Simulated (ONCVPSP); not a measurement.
Cutoff test, barium (Ba), ONCV

barium, optimised norm-conserving Vanderbilt (ONCV), made with ONCVPSP 4.0.1 (LDA (Perdew-Wang 92), scalar-relativistic). Core [Kr] 4d10, reference 5s2 5p6 6s1.75 6p0.25. Waves: 5s+6s: rc 2.80 bohr, ncon 4, nbas 9, qcut 5.4 1/bohr, 2 projectors; 5p+6p: rc 3.10 bohr, ncon 4, nbas 7, qcut 4.6 1/bohr, 2 projectors; d scattering state at 0.4 Ha: rc 2.80 bohr, ncon 4, nbas 7, qcut 2.9 1/bohr, local. Local part: the d channel. Core correction: Teter function, fcfact 3, rcfact 1.15.

In the d channel the program set the typed energies aside and used 0.050 Ha.

For each optimised wave give the share of its norm inside rc, the residual kinetic energy above qcut (Ha) and the cutoffs (Ha) for errors of 10, 1, 0.1 and 0.01 mHa per electron.

```json
{"wave": "5s", "norm inside rc": "0.968", "residual KE": "8.3e-09", "10 mHa": "5.5", "1 mHa": "8.0", "0.1 mHa": "9.8", "0.01 mHa": "11.2"}
{"wave": "6s", "norm inside rc": "0.088", "residual KE": "1.7e-08", "10 mHa": "3.4", "1 mHa": "7.1", "0.1 mHa": "9.3", "0.01 mHa": "11.1"}
{"wave": "5p", "norm inside rc": "0.943", "residual KE": "2.5e-08", "10 mHa": "3.4", "1 mHa": "4.7", "0.1 mHa": "5.7", "0.01 mHa": "6.5"}
{"wave": "6p", "norm inside rc": "0.044", "residual KE": "1.1e-07", "10 mHa": "2.2", "1 mHa": "3.5", "0.1 mHa": "4.6", "0.01 mHa": "5.8"}
{"wave": "d projector 1", "norm inside rc": "0.087", "residual KE": "7.5e-04", "10 mHa": "2.4", "1 mHa": "4.0", "0.1 mHa": "8.8", "0.01 mHa": "19.3"}
```

The occupied waves need 8.0 Ha and 9.8 Ha for 1 and 0.1 mHa.

The ONCVPSP run behind this took 4.6 s (wall time) on one thread (processor not recorded).
